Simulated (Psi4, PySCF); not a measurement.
C2H8GaNO2, singlet, geometry from GFN2-xTB (such geometries of metal compounds can be far from the true shape) (in this run its highest filled SCF level lies above zero, so its values depend strongly on the basis, on diffuse functions most of all), atoms displaced at random by about 0.03 Å a coordinate. Base run: R2SCAN/STO-3G, gradient in PySCF.

PySCF was given this input:
```python
from pyscf import gto, scf, dft

mol = gto.Mole()
mol.atom = '''
    Ga   -0.19970740   -0.16179715   -0.55921975
    O    -0.10699827   -1.85084910   -1.08800936
    H     0.20012937   -2.53385295   -0.60121147
    O    -0.83217412    0.79464345   -1.70443869
    H    -0.99136730    1.83707929   -1.73045732
    N     0.58468448    0.36828590    1.04896222
    C     0.89803730   -0.47597887    2.15340247
    C     0.21105687    1.74072238    1.61395793
    H     1.74692858   -0.13552297    2.67962398
    H     0.10976468   -0.61993915    2.79651869
    H     1.15821291   -1.48140577    1.69648733
    H    -0.63846178    1.63966777    2.33542162
    H     1.05535002    2.18838616    2.16964046
    H    -0.05060303    2.43299921    0.76805557
'''
mol.basis = 'sto-3g'
mol.verbose = 4
mol.build()

mf = dft.RKS(mol)
mf.xc = 'r2scan'
mf.kernel()
g = mf.nuc_grad_method()
grad = g.kernel()
```

Programs used: Psi4, PySCF; a row that names a program was run with it.

The coordinate followed is x of atom 2.

Variants of this job, named by their change:

| change | dE/dx (Eh/bohr) | net force (Eh/bohr) |
|---|---|---|
| base | 0.068757 | 0.002331 |
| grids.level = 5; grid_response = on | 0.068090 | 0.000000 |
| grid_response = on | 0.068022 | 0.000000 |
| grids.level = 0; grid_response = on | 0.069831 | 0.000000 |
| density fitting = on | 0.068753 | 0.002331 |
| code = psi4 | 0.068447 | 0.004688 |
| finite difference step (bohr) = 0.05; conv_tol = 1e-11 | 0.067818 | - |
| finite difference step (bohr) = 0.2; conv_tol = 1e-11 | 0.064794 | - |
| finite difference step (bohr) = 1e-4; conv_tol = 1e-11 | 0.068022 | - |
| finite difference step (bohr) = 1e-3; conv_tol = 1e-11 | 0.068022 | - |
| grids.level = 5; grid_response = off | 0.068468 | 0.001615 |
| grids.level = 1; grid_response = on | 0.067820 | 0.000000 |

The net force is zero for an exact gradient.
